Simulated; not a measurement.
Program: an electronic-structure code. Geometries: PBE0-D4/def2-TZVP. ΔE: electronic, gas phase. CBS: MP2 limit from def2 TZ/QZ plus the TZ coupled-cluster correction, frozen cores. For Ge outer-core shells are correlated without core-valence functions, which leaves a few kJ/mol of doubt a bond. Scalar relativity is left out up to krypton. Each species was taken in one conformer, which may not be the lowest.

`B[SiH]([GeH3])C=O` + `C[SiH2]N` → `N[SiH2][CH2][GeH3]` + `B[SiH2]C=O`  (formal exchange of groups at a Ge–Si bond)

```tsv
level	ΔE (kcal/mol)
MP2/def2-TZVPP	8.2
HF/def2-QZVPP	6.1
```

(1) What does CCSD(T)/CBS give? (Best estimate.)

Largest T1 diagnostic among the species: 0.016.

Results:

(1) Computed: +8.8 kcal/mol. The listed levels differ from it by -0.6, -2.7 kcal/mol.

From PBE to PBE0 (25 % exact exchange), in def2-TZVPP and without D4, ΔE moves by −1.3 kcal/mol. In def2-TZVPP, CCSD(T) changes the Hartree–Fock value by +2.3 kcal/mol (the triples alone add +0.5 kcal/mol) and MP2 changes it by +2.0 kcal/mol.

CCSD(T)/CBS has its own doubt, a few kJ/mol and more with outer-core shells, so smaller differences from it don't rank the levels.

Wall-clock times of runs on species here (9 to 13 atoms): PBE0-D4/def2-TZVPP single point (4 runs), 2.5 to 4.1 s each; CCSD(T)/def2-TZVPP single point (4 runs), 50 s to 5.6 min each. They ran on 2 to 4 threads of various AMD EPYC and Arm Neoverse processors (where recorded). Some hosts were shared, and the program was a development build.
